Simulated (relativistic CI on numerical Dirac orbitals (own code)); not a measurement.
# Forbidden lines of Pa VII

These numbers are calculated, not measured: Dirac-Coulomb-Breit CI, KLI orbitals optimised for each configuration, model QED (radiative potential, 1s self-energy scaled to tabulated hydrogen-like ionisation energies), unscaled Slater integrals (own radial code, finite nucleus).

CI space (outside the closed core [Xe] 4f14 5d10): 6s²6p⁵, 6s6p⁶, 6s²6p⁴6d, 6s²6p⁴5f, 6s²6p⁴6f, 6s6p⁵6d, 6s²6p³5f6d, 6s²6p⁴7s, 6s²6p⁴6g, 6s²6p⁴7p, 6s6p⁵5f, 6s6p⁴5f², 6s6p⁵6f. Double excitations out of closed p, d and f shells are left out; levels of such configurations are missing from the list, as are those of other unlisted configurations, and high levels can miss mixing partners.

```tsv
λ vac (nm)	Lower	Upper	Type	A (s⁻¹)	log gf
48.801	6s²6p⁵ ²P°3/2 [1]	6s²6p⁴5f ²P°1/2 [27]	E2	6.59e+04	-5.33
50.163	6s²6p⁵ ²P°3/2 [1]	6s²6p⁴5f ⁴G°7/2 [22]	E2	2.01e+04	-5.22
68.663	6s²6p⁵ ²P°3/2 [1]	6s²6p⁴5f ²F°7/2 [14]	E2	8.42e+02	-6.32
69.732	6s²6p⁵ ²P°3/2 [1]	6s²6p⁴5f ²F°5/2 [13]	E2	6.27e+03	-5.56
74.346	6s²6p⁵ ²P°3/2 [1]	6s²6p⁴5f ²F°7/2 [12]	E2	8.03e+03	-5.27
77.150	6s²6p⁵ ²P°3/2 [1]	6s²6p⁴5f ²F°5/2 [11]	E2	2.36e+03	-5.90
77.516	6s²6p⁵ ²P°3/2 [1]	6s²6p⁴5f ²D°3/2 [10]	E2	4.91e+03	-5.75
82.127	6s²6p⁵ ²P°3/2 [1]	6s²6p⁴5f ⁴D°1/2 [8]	E2	3.94e+03	-6.10
105.45	6s²6p⁴5f ⁴F°5/2 [3]	6s²6p⁴5f ²P°1/2 [27]	E2	2.01e+03	-6.17
109.50	6s²6p⁴5f ²D°3/2 [5]	6s²6p⁴5f ²P°1/2 [27]	M1	3.70e+03	-5.88
109.59	6s²6p⁴5f ⁴F°5/2 [3]	6s²6p⁴5f ²H°9/2 [26]	E2	3.17e+02	-6.24
111.98	6s²6p⁴5f ⁴F°7/2 [4]	6s²6p⁴5f ²H°9/2 [26]	M1	7.23e+02	-5.87
114.51	6s²6p⁴5f ⁴F°7/2 [4]	6s²6p⁴5f ⁴G°7/2 [22]	M1	6.33e+02	-6.00
117.70	6s²6p⁴5f ⁴F°9/2 [6]	6s²6p⁴5f ²H°9/2 [26]	M1	1.56e+03	-5.49
119.50	6s²6p⁴5f ⁴F°7/2 [4]	6s²6p⁴5f ⁴G°9/2 [21]	M1	4.37e+02	-6.03
120.50	6s²6p⁴5f ⁴F°9/2 [6]	6s²6p⁴5f ⁴G°7/2 [22]	M1	3.10e+03	-5.27
122.46	6s²6p⁴5f ⁴F°7/2 [4]	6s²6p⁴5f ⁴F°5/2 [19]	M1	5.35e+03	-5.14
124.62	6s²6p⁴5f ²G°9/2 [7]	6s²6p⁴5f ²H°9/2 [26]	M1	2.13e+03	-5.31
125.65	6s²6p⁵ ²P°3/2 [1]	6s²6p⁵ ²P°1/2 [2]	M1	8.30e+03	-5.41
126.04	6s²6p⁴5f ⁴F°9/2 [6]	6s²6p⁴5f ⁴G°9/2 [21]	M1	1.37e+03	-5.49
127.77	6s²6p⁴5f ²G°9/2 [7]	6s²6p⁴5f ⁴G°7/2 [22]	M1	3.29e+03	-5.19
131.65	6s²6p⁴5f ²D°3/2 [10]	6s²6p⁴5f ²D°5/2 [28]	M1	3.92e+03	-5.21
134.02	6s²6p⁴5f ²G°9/2 [7]	6s²6p⁴5f ⁴G°9/2 [21]	M1	1.10e+03	-5.53
134.21	6s²6p⁴5f ⁴F°5/2 [3]	6s²6p⁴5f ⁴F°3/2 [15]	M1	4.62e+03	-5.30
136.20	6s²6p⁴5f ⁴G°11/2 [9]	6s²6p⁴5f ⁴G°9/2 [21]	M1	3.59e+03	-5.00
140.83	6s²6p⁴5f ²D°3/2 [5]	6s²6p⁴5f ⁴F°3/2 [15]	M1	2.14e+03	-5.60
156.09	6s²6p⁴5f ²F°5/2 [11]	6s²6p⁴5f ⁴F°5/2 [19]	M1	1.65e+03	-5.44
163.41	6s²6p⁴5f ²F°7/2 [12]	6s²6p⁴5f ⁴G°9/2 [21]	M1	8.40e+02	-5.47
178.75	6s²6p⁴5f ²F°5/2 [13]	6s²6p⁴5f ⁴G°7/2 [22]	M1	7.37e+02	-5.55
199.74	6s²6p⁴5f ²F°7/2 [14]	6s²6p⁴5f ⁴G°9/2 [21]	M1	7.66e+02	-5.34
```

Terms are leading LS components. Brackets give the number of a level in order of energy, since labels repeat. The list gives strong lines, with weight on those to low levels, among the lowest 200 of 915 levels, so that lines to higher ones, which can be the strongest, are missing. Levels whose partners in the same complex of configurations lie outside the list can be far off, and so can their lines. Rates are taken at the computed energies, electric ones in the length gauge.

At this charge configurations can still be misplaced by up to about 7 % of their energy. Levels and lines within the n = 5 or 6 shells can be off by up to 10 % or somewhat more, and those that change n by about 2 %, since core polarisation is missing. Levels that differ in their count of f electrons can be misplaced by several ten thousand cm⁻¹, since the correlation energy of f electrons is missing or only estimated; rates across such gaps can be off by orders of magnitude.

LS names give the leading component of a level, which can be under half, so a name can repeat, a term be missing and a line seem to break the LS rules.

The calculation behind this took 2.6 s of wall time on one thread of Arm Neoverse N1. The host was shared with other jobs, which can slow a run.
